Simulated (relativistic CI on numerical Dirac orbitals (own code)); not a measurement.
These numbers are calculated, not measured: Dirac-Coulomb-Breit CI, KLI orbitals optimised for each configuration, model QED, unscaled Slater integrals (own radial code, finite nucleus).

Configurations in the expansion (outside the closed core [Ne]): 3s2.3p6.3d2, 3s2.3p5.3d3, 3s.3p6.3d3, 3s2.3p6.3d.4s, 3s2.3p6.3d.4p, 3s2.3p6.3d.4d, 3s2.3p5.3d2.4s, 3s2.3p6.3d.4f, 3s2.3p5.3d2.4p, 3s2.3p6.4s2, 3s2.3p5.3d2.4d, 3s2.3p6.4s.4p, 3s.3p6.3d2.4s, 3s2.3p6.3d.5s, 3s2.3p6.3d.5p, 3s2.3p6.4p.4d, 3s2.3p6.3d.5d, 3s.3p6.3d2.4p, 3s2.3p6.3d.5f, 3s2.3p6.3d.5g, 3s2.3p6.3d.6p, 3s2.3p6.3d.6f, 3p6.3d4, 3p5.3d5, 3p5.3d4.4s, 3s2.3p6.4s.4d, 3s2.3p5.4s2.4d, 3s2.3p6.4p2, 3s2.3p5.4s.4p2, 3p6.3d3.4s, 3p5.3d3.4s2, 3s.3p6.3d.4s2, 3s.3p6.4s2.4p, 3s.3p6.4s2.4d. Double excitations out of closed p, d and f shells are left out; levels of such configurations are missing from the list, as are those of other unlisted configurations, and high levels can miss mixing partners. These lack a partner that the ground configuration has and come out too high: 3s2.3p5.3d2.4p, 3s2.3p5.3d2.4d.

At this charge energies of transitions that change n are usually good to better than 1 %, and those within a shell (Δn = 0) to a few per cent.

Outline of the computed level scheme of Db LXXXVI. Lowest level of each configuration: 3s2.3p6.3d2 3F_2 at 0.00 eV; 3s2.3p5.3d3 3D°_2 at 439.35 eV.

Some strong electric-dipole decays among the lowest 45 levels: 3s2.3p5.3d3 3D°_1 → 3s2.3p6.3d2 3P_0 (6.5e+12 s⁻¹); 3s2.3p5.3d3 3D°_1 → 3s2.3p6.3d2 3F_2 (6.1e+12 s⁻¹); 3s2.3p5.3d3 3G°_3 → 3s2.3p6.3d2 3F_2 (6.0e+12 s⁻¹); 3s2.3p5.3d3 3F°_2 → 3s2.3p6.3d2 3F_2 (5.8e+12 s⁻¹); 3s2.3p5.3d3 3P°_2 → 3s2.3p6.3d2 3F_2 (9.2e+11 s⁻¹); 3s2.3p5.3d3 3D°_3 → 3s2.3p6.3d2 3F_2 (8.2e+11 s⁻¹); 3s2.3p5.3d3 3D°_1 → 3s2.3p6.3d2 3F_2 (6.4e+11 s⁻¹); 3s2.3p5.3d3 3D°_2 → 3s2.3p6.3d2 3P_1 (3.7e+11 s⁻¹).

LS names give the leading component of a level, which can be under half, so a name can repeat, a term be missing and a line seem to break the LS rules.

Run time: the calculation behind this took 4.2 s (wall time) on one thread of Arm Neoverse V1. The host was shared, so the time is rough.
